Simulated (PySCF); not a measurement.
The aim was a calculation of H3Sb, triplet, at a GFN2-xTB geometry (a higher spin typed on purpose: for a closed-shell molecule this is an excited state) (core potentials on Sb) with CASSCF(4,6)/def2-SVP (PySCF).

PySCF was given this input:
```python
from pyscf import gto, scf, mcscf
import numpy

mol = gto.Mole()
mol.atom = '''
    Sb   -0.03078227    0.00518080    0.00393776
    H    -0.34944620   -1.91769890    0.03758245
    H     0.28914885    1.92784723   -0.02986903
    H     1.63019336   -0.27436927   -0.20853926
'''
mol.basis = 'def2-svp'
mol.ecp = {'Sb': 'def2-svp'}
mol.spin = 2
mol.verbose = 4
mol.build()

mf = scf.ROHF(mol)
mf.kernel()
mc = mcscf.CASSCF(mf, 6, 5)
mc.fix_spin_(ss=2.0)
mc.kernel()
occ = numpy.linalg.eigvalsh(mc.fcisolver.make_rdm1(mc.ci, mc.ncas, mc.nelecas))[::-1]
ss = mc.fcisolver.spin_square(mc.ci, mc.ncas, mc.nelecas)[0]
print('natural occupations', occ.round(4), ' <S^2>', round(ss, 4))
```

What the program printed (banner, timings and long lists left out):

```
initial guess = minao
damping factor = 0
level_shift factor = 0
DIIS = <class 'pyscf.scf.diis.CDIIS'>
diis_start_cycle = 1
diis_space = 8
diis_damp = 0
SCF conv_tol = 1e-09
SCF conv_tol_grad = None
SCF max_cycles = 50
direct_scf = True
direct_scf_tol = 1e-13
num. doubly occ = 12  num. singly occ = 2
Set gradient conv threshold to 3.16228e-05
init E= -214.607378396761
  HOMO = -0.595467916493762  LUMO = -0.425703600515451  gap/eV = 4.61952
cycle= 1 E= -240.211585588512  delta_E= -25.6  |g|= 1.58  |ddm|= 6.47
  HOMO = 0.049733612412771  LUMO = 0.216032928716506  gap/eV = 4.52523
cycle= 2 E= -240.769677897749  delta_E= -0.558  |g|= 0.658  |ddm|= 3.04
  HOMO = -0.153004378895226  LUMO = 0.130086250563381  gap/eV = 7.70329
cycle= 3 E= -240.866344530993  delta_E= -0.0967  |g|= 0.0371  |ddm|= 0.875
  HOMO = -0.152648165457385  LUMO = 0.13362061633395  gap/eV = 7.78977
cycle= 4 E= -240.86731768683  delta_E= -0.000973  |g|= 0.00904  |ddm|= 0.0679
  HOMO = -0.152453230800495  LUMO = 0.134312765308538  gap/eV = 7.80330
cycle= 5 E= -240.867405674745  delta_E= -8.8e-05  |g|= 0.00125  |ddm|= 0.025
  HOMO = -0.152580231241745  LUMO = 0.134116180290573  gap/eV = 7.80141
cycle= 6 E= -240.867408179942  delta_E= -2.51e-06  |g|= 0.000439  |ddm|= 0.00422
  HOMO = -0.152629003194588  LUMO = 0.134079215961225  gap/eV = 7.80173
cycle= 7 E= -240.867408543119  delta_E= -3.63e-07  |g|= 0.000121  |ddm|= 0.00164
  HOMO = -0.152609940140949  LUMO = 0.134087975212954  gap/eV = 7.80145
cycle= 8 E= -240.867408594515  delta_E= -5.14e-08  |g|= 3.59e-05  |ddm|= 0.000622
  HOMO = -0.152612656861394  LUMO = 0.134084805217212  gap/eV = 7.80144
cycle= 9 E= -240.867408597743  delta_E= -3.23e-09  |g|= 3.29e-06  |ddm|= 0.000202
  HOMO = -0.152612691908423  LUMO = 0.134085081665773  gap/eV = 7.80144
cycle= 10 E= -240.867408597762  delta_E= -1.87e-11  |g|= 4.8e-07  |ddm|= 1.64e-05
  HOMO = -0.152612748334462  LUMO = 0.134084981811531  gap/eV = 7.80144
Extra cycle  E= -240.867408597763  delta_E= -7.39e-13  |g|= 1.75e-07  |ddm|= 1.4e-06
converged SCF energy = -240.867408597763
Traceback (most recent call last):
  File "input.py", line 21, in <module>
  File "site-packages/pyscf/mcscf/mc1step.py", line 870, in kernel
  File "site-packages/pyscf/mcscf/casci.py", line 875, in check_sanity
  File "site-packages/pyscf/mcscf/casci.py", line 825, in ncore
AssertionError
```

Q: Why isn't this the intended calculation, and what should change?

A: The active electrons leave an odd number for the core. The run stops with an error: `AssertionError`. Mend: 4 active electrons.
```diff
 mf.kernel()
-mc = mcscf.CASSCF(mf, 6, 5)
+mc = mcscf.CASSCF(mf, 6, 4)
 mc.fix_spin_(ss=2.0)
```
The mended run converges to -240.89208 Eh.
